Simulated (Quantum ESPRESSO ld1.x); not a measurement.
Hf, configuration [Xe] 4f14 5d3 6s1 (not the ground configuration). All-electron calculation, scalar-relativistic Kohn-Sham, PW91, spin-unpolarised, spherical densities, point nucleus. Program: ld1.x of Quantum ESPRESSO 7.5.

Unscreened Slater integrals over Kohn-Sham orbitals (cm^-1).

integral    value
F0(5d,5d)   75599
F2(5d,5d)   35761
F4(5d,5d)   22589
F0(5d,6s)   62305
G2(5d,6s)   22183
F0(5d,4f)  104460
F2(5d,4f)   20017
F4(5d,4f)  9030.0
G1(5d,4f)  8574.8
G3(5d,4f)  6799.4
G5(5d,4f)  5136.5
F0(5d,5p)   96677
F2(5d,5p)   40236
G1(5d,5p)   44340
G3(5d,5p)   26820
F0(6s,6s)   56161
F0(6s,4f)   74124
G3(6s,4f)  1999.8
F0(6s,5p)   70967
G1(6s,5p)  4921.6
F0(4f,4f)  302010
F2(4f,4f)  142930
F4(4f,4f)   89572
F6(4f,4f)   64414
F0(4f,5p)  178870
F2(4f,5p)   57988
G2(4f,5p)   28243
G4(4f,5p)   22024
F0(5p,5p)  146810
F2(5p,5p)   78675

Derived for the open shells (J is the average intra-shell exchange parameter used in DFT+U). 5d: Racah B = F2/49 - 5 F4/441 = 473.7 cm^-1, C = 35 F4/441 = 1793 cm^-1, C/B = 3.78, F4/F2 = 0.632, J = (F2 + F4)/14 = 4168 cm^-1.

Timing: the run behind this took 0.76 s of wall time on one thread (processor not recorded).
